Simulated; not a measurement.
Species: H6Al2O2 with one electron removed (charge 1, multiplicity 2), formula H₆Al₂O₂.

**Question.** How many basis functions does the program with frozen-core CCSD(T)/def2-TZVPP // CAM-B3LYP-D3(BJ)/def2-SVP use, how many core orbitals are frozen, and how many electrons are correlated?

**Answer.** 230 basis functions and 12 frozen orbitals, which leaves 23 correlated electrons. Core time is of the order of hours.
